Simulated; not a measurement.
Reactions of CH$_{6}$SSeSi, SMILES `C[Se][SiH2]S`.

Computed with an electronic-structure code on PBE0-D4/def2-TZVP structures; ΔE is electronic, products minus reactants. CCSD(T)/CBS is the MP2 limit (def2-TZVPP, def2-QZVPP) plus CCSD(T) − MP2 in def2-TZVPP, frozen cores. This one scheme is used for every species. Functionals use def2-TZVPP. For Se outer-core shells are correlated without core-valence functions, which leaves a few kJ/mol of doubt a bond. Scalar relativity is left out up to krypton. Each species was taken in one conformer, which may not be the lowest.

| reaction | ωB97X-V (kcal/mol) | CCSD(T)/CBS(def2) (kcal/mol) |
| --- | --- | --- |
| `C[Se][SiH2]S` + `O[SiH2][SiH3]` → `[SiH3][SiH2]O[SiH2]S` + `C[SeH]` | -12.5 | -11.5 |
| `C[Se][SiH2]S` + `N=C(O)F` → `C/N=C(/O)F` + `S[SiH2][SeH]` | 6.5 | 7.4 |
| `C[Se][SiH2]S` + `OBO` → `C[Se]B(O)O` + `[SiH3]S` | 4.1 | 4.8 |
| `C[Se][SiH2]S` + `CO[SiH](Cl)OC` → `CO[Si](Cl)(OC)[Se]C` + `[SiH3]S` | -0.1 | 0.2 |

Largest T1 diagnostic: 0.013, for `N=C(O)F`.

Wall-clock times of runs on species here: PBE0-D4/def2-TZVP vibrational analysis (6 runs), 28 s to 1.9 min each. They ran on 2 to 4 threads of various AMD EPYC and Arm Neoverse processors (where recorded). Some shared hosts; development build.
